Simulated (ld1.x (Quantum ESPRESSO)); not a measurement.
## Logarithmic derivatives: Pr (Z = 59), ultrasoft

```json
{
 "Element": "Pr",
 "Generator": "ld1.x (Quantum ESPRESSO) 7.5",
 "Type": "ultrasoft",
 "Functional": "PBE",
 "Relativity": "scalar-relativistic",
 "Frozen core": "[Kr] 4d10",
 "Valence charge": "13",
 "Reference configuration": "4f3 5s2 5p6 5d0 6s1.75 6p0.25",
 "Partial waves": "5s (bound): rcut 1.95, rcutus 2.35 bohr; 6s (bound): rcut 1.95, rcutus 2.35 bohr; 5p (bound): rcut 2.50, rcutus 2.85 bohr; 6p (bound): rcut 2.50, rcutus 2.85 bohr; 5d (bound, empty): rcut 1.80, rcutus 2.35 bohr; 5d channel at 2.4 Ry: rcut 1.80, rcutus 2.35 bohr; 4f (bound): rcut 1.50, rcutus 1.95 bohr; 4f channel at 0.8 Ry: rcut 1.50, rcutus 1.95 bohr",
 "Local potential": "all-electron potential smoothed inside 2.20 bohr (lloc = -1)",
 "Core correction": "none",
 "Augmentation charge": "PSQ, inside the norm-conserving radii"
}
```

The phase is arctan(r·u′/u) with u = r·R(r), unwrapped; energies in Ry, scanned from -5 to 5 Ry. A pole is an energy at which the radial function vanishes at the test radius. The pseudo phase is shifted by a multiple of π to meet the all-electron one at the reference energy, and phase errors are pseudo minus all-electron; the curves can meet again beyond the range given. Levels narrower than the energy grid can be missing from the lists of poles.

A narrow feature of the pseudo curve, probably an extra level, lies near 0.02 Ry in the s channel; the grid steps over it, so the window and error are not given (n/a).

Task: For each channel, where are the poles, and over which energies does the pseudopotential scatter like the atom?

Result:

```json
{"channel": "s", "radius (bohr)": "3.09", "reference energy (Ry)": "-0.27", "poles, all-electron": "-2.82, 2.54", "poles, pseudo": "-2.83, 2.65", "unbroken range about the reference energy with phases within 0.05 rad": "n/a", "phase error 1 Ry above the reference energy (rad)": "n/a"}
{"channel": "p", "radius (bohr)": "3.09", "reference energy (Ry)": "-0.10", "poles, all-electron": "-1.41, 3.73", "poles, pseudo": "-1.42, 3.49", "unbroken range about the reference energy with phases within 0.05 rad": "below 0.7", "phase error 1 Ry above the reference energy (rad)": "-0.084"}
{"channel": "d", "radius (bohr)": "3.09", "reference energy (Ry)": "-0.17", "poles, all-electron": "0.63", "poles, pseudo": "0.63", "unbroken range about the reference energy with phases within 0.05 rad": "the whole range", "phase error 1 Ry above the reference energy (rad)": "-0.001"}
{"channel": "f", "radius (bohr)": "3.09", "reference energy (Ry)": "-0.11", "poles, all-electron": "-0.05, 3.19", "poles, pseudo": "-0.04, 3.21", "unbroken range about the reference energy with phases within 0.05 rad": "not even at the reference energy", "phase error 1 Ry above the reference energy (rad)": "+0.006"}
```

The ghost test of this file was not conclusive. Its overlap operator is not positive definite in a basis up to 400 Ry (lowest eigenvalue s -0.12, p -0.13), so the file is unfit for use: the generalised eigenproblem breaks down once the basis is large enough, and its test numbers describe a broken file.

Phases in the f channel:

| E (Ry) | all-electron | pseudo |
| --- | --- | --- |
| -5.00 | 1.433 | 1.433 |
| -4.74 | 1.430 | 1.430 |
| -4.48 | 1.426 | 1.426 |
| -4.22 | 1.422 | 1.422 |
| -3.96 | 1.418 | 1.418 |
| -3.70 | 1.413 | 1.413 |
| -3.44 | 1.408 | 1.408 |
| -3.18 | 1.402 | 1.402 |
| -2.92 | 1.396 | 1.396 |
| -2.66 | 1.389 | 1.389 |
| -2.40 | 1.381 | 1.381 |
| -2.14 | 1.372 | 1.372 |
| -1.88 | 1.361 | 1.361 |
| -1.62 | 1.349 | 1.349 |
| -1.36 | 1.333 | 1.333 |
| -1.10 | 1.313 | 1.313 |
| -0.84 | 1.286 | 1.285 |
| -0.58 | 1.241 | 1.241 |
| -0.32 | 1.118 | 1.120 |
| -0.06 | -1.546 | -1.516 |
| 0.20 | -1.849 | -1.845 |
| 0.46 | -1.953 | -1.950 |
| 0.72 | -2.075 | -2.071 |
| 0.98 | -2.282 | -2.275 |
| 1.24 | -2.718 | -2.703 |
| 1.50 | -3.502 | -3.482 |
| 1.76 | -4.092 | -4.081 |
| 2.02 | -4.364 | -4.358 |
| 2.28 | -4.504 | -4.500 |
| 2.54 | -4.589 | -4.585 |
| 2.80 | -4.648 | -4.644 |
| 3.06 | -4.693 | -4.689 |
| 3.32 | -4.731 | -4.727 |
| 3.58 | -4.766 | -4.761 |
| 3.84 | -4.801 | -4.794 |
| 4.10 | -4.839 | -4.829 |
| 4.36 | -4.885 | -4.870 |
| 4.62 | -4.946 | -4.922 |
| 4.88 | -5.040 | -4.996 |

Cost: the calculation behind this took 1.8 s of wall time on one thread (processor not recorded).
